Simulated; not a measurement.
Isolated molecules relaxed with PBE0-D4/def2-TZVP; ΔE leaves out vibrations. CBS: MP2 limit from def2 TZ/QZ plus the TZ coupled-cluster correction, frozen cores. Functionals use def2-TZVPP. Each species was taken in one conformer, which may not be the lowest.

Reaction (redistribution): `C=C[Si](N)(O)Cl` + `C[O][AlH2]` → `C[Si](N)(O)Cl` + `C=C[O][AlH2]`

`C=C[Si](N)(O)Cl`:

Z-matrix (Å, degrees):
```
Si
C 1 1.848
O 1 1.638 2 114.5
N 1 1.704 2 108.9 3 122.1
Cl 1 2.060 2 107.3 3 -113.6
C 2 1.331 1 123.0 3 -103.3
H 2 1.088 1 118.4 3 76.1
H 3 0.959 1 115.8 2 58.0
H 4 1.008 1 118.4 2 -168.1
H 4 1.008 1 119.4 2 52.0
H 6 1.086 2 121.5 1 -0.4
H 6 1.087 2 122.2 1 179.5
```

`C[O][AlH2]`:

Cartesian coordinates in Å:
```
C -0.637 -1.037 -0.333
O 0.002 0.173 -0.617
Al 0.799 1.327 0.318
H -1.682 -0.994 -0.656
H -0.621 -1.281 0.737
H -0.152 -1.855 -0.875
H 0.909 1.096 1.883
H 1.382 2.571 -0.456
```

`C[Si](N)(O)Cl`:

```xyz
11

C     0.852   -0.057   -1.230
Si   -0.390   -0.037    0.139
N     0.316    0.568    1.556
O    -1.005   -1.504    0.527
Cl   -2.014    1.079   -0.548
H     1.250    0.944   -1.412
H     0.396   -0.408   -2.158
H     1.682   -0.721   -0.975
H    -0.169    0.500    2.435
H     0.934    1.361    1.529
H    -1.852   -1.725    0.137
```

`C=C[O][AlH2]`:

Z-matrix (Å, degrees):
```
C
C 1 1.326
H 1 1.081 2 119.7
H 1 1.083 2 121.3 3 -180.0
O 2 1.345 1 123.4 3 180.0
H 2 1.091 1 120.9 3 -0.0
Al 5 1.700 2 134.4 1 179.7
H 7 1.574 5 115.6 2 180.0
H 7 1.581 5 118.1 2 -0.0
```

(1) Is it downhill or uphill in electronic energy at CCSD(T)/CBS, and by how much? (Best estimate.)

(2) What do these levels give: ωB97M-V, CCSD(T)/def2-TZVPP, HF/def2-QZVPP, SCS-MP2/def2-QZVPP, HF/CBS(def2), CCSD/CBS(def2)? (Estimate.)

Largest T1 diagnostic among the species: 0.013.

Answers

(1) The calculation gave: Downhill: ΔE = -43.6 kJ/mol.

(2) Computed: ωB97M-V -47.9, CCSD(T)/def2-TZVPP -42.3, HF/def2-QZVPP -42.6, SCS-MP2/def2-QZVPP -41.6, HF/CBS(def2) -42.6, CCSD/CBS(def2) -43.6 kJ/mol.

Wall times of runs on species here (8 to 12 atoms): PBE0-D4/def2-TZVPP single point (4 runs), 0.9 to 3.6 s each on 2 to 4 threads, plus one NVIDIA H100 GPU for one of the runs; B97M-V/def2-TZVPP single point (3 runs), 3.3 to 10 s each on 2 to 4 threads; PBE0-D4/def2-TZVP relaxation (4 runs), 7 to 40 s each on 2 to 4 threads, plus one NVIDIA H100 GPU for one of the runs; PBE0-D4/def2-TZVP vibrational analysis (3 runs), 27 s to 2.9 min each on 2 to 4 threads. They ran on various AMD EPYC and Arm Neoverse processors. The hosts and some GPUs were shared, so the times are rough. The program was a development build.
